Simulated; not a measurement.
A set of 12 reactions (redistribution), with CCSD(T)/CBS values in kJ/mol:

```
                                                                                                                                             reaction      ΔE
                                                            `[OH][Ga]([OH])[Cl]` + `[OH][In]([SH])[Cl]` → `[OH][Ga]([Cl])[Cl]` + `[OH][In]([OH])[SH]`    34.0
                                                                     `[NH2][Al]([OH])[F]` + `CCB(O)O[SiH3]` → `C[CH2][Al]([NH2])[F]` + `OB(O)O[SiH3]`    17.2
                                              `[NH]=[V]([NH2])([OH])[F]` + `[CH3][SnH]([F])[SH]` → `[NH]=[V]([NH2])([F])[F]` + `[CH3][SnH]([OH])[SH]`     8.7
                                               `[OH][Nb]([F])([F])([F])[F]` + `CN([SiH3])[SiH2]F` → `[F][Nb]([F])([F])([F])[F]` + `CN([SiH3])[SiH2]O`    21.0
                                                                                 `C[BH][GeH2][SiH3]` + `F[SiH2]C=S` → `CBC=S` + `F[SiH2][GeH2][SiH3]`   -33.9
                                                                                          `[SiH3]C[O][SnH3]` + `COBCl` → `[SiH3]OBCl` + `CC[O][SnH3]`  -169.0
                                                                                    `N[Si](N)(F)Cl` + `C[SiH](N)Br` → `N[Si](F)(Cl)Br` + `C[SiH](N)N`    37.9
                                                                         `[SiH3][SnH2][Cl]` + `C=C[O][InH2]` → `C=[CH][SnH2][Cl]` + `[SiH3][O][InH2]`  -117.1
                                                          `[NH2][Zr]([NH2])([NH2])[I]` + `C[SiH](N)O` → `[NH2][Zr]([NH2])([NH2])[NH2]` + `C[SiH](O)I`    86.0
                                                                                  `O=C=N[Si](F)(F)F` + `[BH2][AlH2]` → `F[Si](F)(F)[AlH2]` + `BN=C=O`   -35.6
`[SiH3][SiH2][GeH2][GeH2][GeH2][SiH3]` + `[SiH3][SiH2][SiH2][SiH2][GeH3]` → `[SiH3][GeH2][GeH2][SiH2][SiH2][GeH3]` + `[SiH3][SiH2][GeH2][SiH2][SiH3]`    -1.4
                                                                                              `C=CB[SeH]` + `C[SiH](O)F` → `FB[SeH]` + `C=C[SiH](C)O`    57.5
```

Computed with an electronic-structure code on PBE0-D4/def2-TZVP structures; ΔE is electronic, products minus reactants. CCSD(T)/CBS is the MP2 limit (def2-TZVPP, def2-QZVPP) plus CCSD(T) − MP2 in def2-TZVPP, frozen cores. This one scheme is used for every species. Functionals use def2-TZVPP. B3LYP here is the variant with VWN-RPA as its local correlation; programs differ in this. Elements past krypton have def2 core potentials. For Br, Ga, Ge, I, In, Nb, Se, Sn, V, Zr outer-core shells are correlated without core-valence functions, which leaves a few kJ/mol of doubt a bond. Scalar relativity is left out up to krypton. One conformer a species, not always the lowest.

Task: Give the mean, mean absolute and largest difference (level minus CCSD(T)/CBS, kJ/mol) for: PBE-D4, r2SCAN-D4, PBE0-D4, ωB97X-V, B3LYP, HF/def2-TZVPP, SCS-MP2/def2-TZVPP, CCSD/def2-TZVPP, CCSD(T)/def2-TZVPP, HF/def2-QZVPP, MP2/def2-QZVPP, SCS-MP2/def2-QZVPP, HF/CBS(def2), MP2/CBS(def2). (Best estimate.)

Result: The calculation gave: 
| level | mean | mean absolute | largest |
| --- | --- | --- | --- |
| PBE-D4 | -2.0 | 12.4 | 40.9 |
| r2SCAN-D4 | -0.4 | 5.9 | 22.2 |
| PBE0-D4 | -0.4 | 8.1 | 29.9 |
| ωB97X-V | -0.7 | 4.5 | 12.5 |
| B3LYP | -0.3 | 5.6 | 16.9 |
| HF/def2-TZVPP | 2.5 | 7.5 | 16.3 |
| SCS-MP2/def2-TZVPP | -0.7 | 3.4 | -12.5 |
| CCSD/def2-TZVPP | 0.5 | 3.2 | 6.6 |
| CCSD(T)/def2-TZVPP | 0.1 | 2.3 | 5.9 |
| HF/def2-QZVPP | 2.5 | 7.8 | 17.1 |
| MP2/def2-QZVPP | -0.9 | 2.8 | -9.8 |
| SCS-MP2/def2-QZVPP | -0.8 | 3.0 | -13.1 |
| HF/CBS(def2) | 2.5 | 7.9 | 17.2 |
| MP2/CBS(def2) | -1.0 | 2.7 | -8.8 |

The largest T1 diagnostic in the set is 0.030, for `[NH]=[V]([NH2])([OH])[F]` (customary mark 0.02).

CCSD(T)/CBS is a level of theory with its own doubt, and the functionals carry their triple-zeta basis error, so these figures describe this set and don't rank the functionals.

Wall-clock times of runs on species here (5 to 20 atoms): PBE-D4/def2-TZVPP single point (48 runs), 0.7 to 23 s each on 2 to 6 threads, plus one NVIDIA H100 GPU for 7 of the runs; r2SCAN-D4/def2-TZVPP single point (48 runs), 1.1 to 30 s each on 2 to 6 threads, plus one NVIDIA H100 GPU for 7 of the runs; wB97X-V/def2-TZVPP single point (48 runs), 2 to 54 s each on 2 to 6 threads, plus one NVIDIA H100 GPU for 7 of the runs; CCSD(T)/def2-QZVPP single point (4 runs), 11 s to 3.7 min each on 2 threads, plus one NVIDIA H100 GPU for 3 of the runs; PBE0-D4/def2-TZVP relaxation (48 runs), 3.6 s to 2.9 min each on 2 to 6 threads, plus one NVIDIA H100 GPU for 9 of the runs; PBE0-D4/def2-TZVP vibrational analysis (36 runs), 16 s to 5.1 min each on 2 to 4 threads, plus one NVIDIA H100 GPU for 3 of the runs. They ran on various AMD EPYC, Arm Neoverse and Intel Xeon processors (where recorded). Some hosts and some GPUs were shared, and the program was a development build.
